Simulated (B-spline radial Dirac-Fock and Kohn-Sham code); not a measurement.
## Elastic scattering of 2 keV electrons by the free astatine atom

These are calculated numbers from a radial atomic solver; the model is relativistic (Dirac) partial waves in the static field of the Dirac-Fock atom with Furness-McCarthy exchange, without polarisation or absorption potentials.

```
θ (°)  dσ/dΩ (Å²/sr)  Sherman function
    0           64.8             0.000
    1           61.3             0.000
    2           52.3             0.000
    3           40.8             0.000
    5           20.8             0.000
    7           9.87             0.000
   10           3.65             0.002
   15           1.11             0.005
   20          0.486             0.005
   25          0.269            -0.004
   30          0.165            -0.021
   40         0.0751            -0.039
   50         0.0456             0.028
   60         0.0311             0.117
   70         0.0194             0.117
   80         0.0107            -0.089
   90         0.0102            -0.286
  100         0.0177            -0.115
  110         0.0240             0.029
  120         0.0186             0.147
  130        0.00470             0.435
  140        0.00289            -0.477
  150         0.0354            -0.150
  160          0.102            -0.069
  170          0.171            -0.029
  180          0.200             0.000
```

The total elastic cross section is 2.36 Å², the first transport cross section 0.383 Å² and the second, weighted with (3/2) sin²θ, 0.361 Å². The mean deflection is ⟨1 − cos θ⟩ = 0.162, and 7.1 % of the collisions scatter beyond 90°.

On this grid of angles the cross section has minima near 90°, 140°.
